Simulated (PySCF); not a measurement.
**Electron correlation in Bk⁵¹⁺ (berkelium, charge +51)**

[Kr] 4d10, closed-shell 1S. Calculation: PySCF 2.14, in an uncontracted even-tempered set (18 s from 6.9 bohr⁻², ratio 2.5; 14 p from 9 bohr⁻², ratio 2.5; 9 d from 9 bohr⁻², ratio 2.5; 4 f from 44 bohr⁻², ratio 2.7; 3 g from 66 bohr⁻², ratio 2.7); scalar relativity by spin-free X2C-1e. Frozen: [Ar] 3d10; 18 electrons correlated; the 41 highest virtual orbitals of each spin left out.

MP2 pair energies summed by pair of shells (mhartree):

| pair | energy | share (%) |
| --- | --- | --- |
| 4d-4d | -203.09 | 52.9 |
| 4p-4d | -98.77 | 25.7 |
| 4s-4d | -32.45 | 8.5 |
| 4p-4p | -31.25 | 8.1 |
| 4s-4p | -15.19 | 4.0 |
| 4s-4s | -3.03 | 0.8 |

Total MP2 correlation energy: -383.77 mhartree.

At this charge the one-electron X2C treatment keeps the bare 1/r₁₂, with no two-electron picture change or Breit term. The effect here is smaller than on the frozen 1s shell; and a scalar Hamiltonian misses the large spin-orbit splitting of the p shells, which matters for ns² → np² pairs.

The PySCF run behind this needed 3.4 s (wall time) on 2 threads of Arm Neoverse V1. The host was shared with other jobs, which can slow a run. Work shared with other runs, such as the integrals, isn't counted.
